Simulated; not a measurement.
Consider the formal exchange of groups at a B–O bond: `CSBO` + GeH₄ → `CS[BH][GeH3]` + H₂O.

Program: an electronic-structure code. Geometries: PBE0-D4/def2-TZVP. ΔE: electronic, gas phase. CCSD(T)/CBS is the MP2 limit (def2-TZVPP, def2-QZVPP) plus CCSD(T) − MP2 in def2-TZVPP, frozen cores. This one scheme is used for every species. DFT in def2-TZVPP. B3LYP here is the variant with VWN-RPA as its local correlation; programs differ in this. For Ge outer-core shells are correlated without core-valence functions, which leaves a few kJ/mol of doubt a bond. Scalar relativity is left out up to krypton. Each species was taken in one conformer, which may not be the lowest.

```json
{"level": "r2SCAN-D4", "ΔE (kcal/mol)": "27.3", "difference from CCSD(T)/CBS": "2.4"}
{"level": "PBE0-D4", "ΔE (kcal/mol)": "25.8", "difference from CCSD(T)/CBS": "0.9"}
{"level": "B3LYP-D4", "ΔE (kcal/mol)": "27.8", "difference from CCSD(T)/CBS": "2.9"}
{"level": "ωB97X-V", "ΔE (kcal/mol)": "28.1", "difference from CCSD(T)/CBS": "3.2"}
{"level": "B2PLYP", "ΔE (kcal/mol)": "28.3", "difference from CCSD(T)/CBS": "3.4"}
{"level": "PBE", "ΔE (kcal/mol)": "25.9", "difference from CCSD(T)/CBS": "1.0"}
{"level": "r2SCAN", "ΔE (kcal/mol)": "27.5", "difference from CCSD(T)/CBS": "2.6"}
{"level": "PBE0", "ΔE (kcal/mol)": "26.5", "difference from CCSD(T)/CBS": "1.6"}
{"level": "B3LYP", "ΔE (kcal/mol)": "29.1", "difference from CCSD(T)/CBS": "4.2"}
{"level": "HF/def2-TZVPP", "ΔE (kcal/mol)": "32.6", "difference from CCSD(T)/CBS": "7.7"}
{"level": "SCS-MP2/def2-TZVPP", "ΔE (kcal/mol)": "27.5", "difference from CCSD(T)/CBS": "2.6"}
{"level": "CCSD/def2-TZVPP", "ΔE (kcal/mol)": "27.0", "difference from CCSD(T)/CBS": "2.1"}
{"level": "HF/def2-QZVPP", "ΔE (kcal/mol)": "32.9", "difference from CCSD(T)/CBS": "8.0"}
{"level": "MP2/def2-QZVPP", "ΔE (kcal/mol)": "25.6", "difference from CCSD(T)/CBS": "0.7"}
{"level": "HF/CBS(def2)", "ΔE (kcal/mol)": "32.9", "difference from CCSD(T)/CBS": "8.0"}
{"level": "CCSD/CBS(def2)", "ΔE (kcal/mol)": "25.6", "difference from CCSD(T)/CBS": "0.7"}
{"level": "CCSD(T)/CBS", "ΔE (kcal/mol)": "24.9", "difference from CCSD(T)/CBS": "0"}
```

Largest T1 diagnostic among the species: 0.014.

In def2-TZVPP, CCSD(T) changes the Hartree–Fock value by −6.3 kcal/mol (the triples alone add −0.7 kcal/mol) and MP2 changes it by −6.2 kcal/mol. The D4 term adds −1.3 kcal/mol with B3LYP and −0.7 kcal/mol with PBE0; it sums over pairs of atoms, weighted by their polarisabilities, and B3LYP, whose exchange is more repulsive, gets the larger term.

CCSD(T)/CBS has its own doubt, a few kJ/mol and more with outer-core shells, so smaller differences from it don't rank the levels.

Wall times of runs on species here (3 to 11 atoms): PBE0-D4/def2-TZVPP single point (4 runs), 0.2 to 3.9 s each on 2 to 4 threads; r2SCAN-D4/def2-TZVPP single point (4 runs), 0.45 to 6 s each on 2 to 4 threads; wB97X-V/def2-TZVPP single point (4 runs), 0.5 to 9 s each on 2 to 4 threads; CCSD(T)/def2-QZVPP single point (2 runs), 1.4 to 33 s each on 2 threads; MP2/def2-QZVPP single point (2 runs), 16 to 28 s each on 2 to 4 threads; CCSD(T)/def2-TZVPP single point (4 runs), 0.3 s to 3.4 min each on 2 to 4 threads. They ran on Arm Neoverse V1 or Arm Neoverse V2 (where recorded). Some hosts were shared, so the times are rough. The program was a development build.
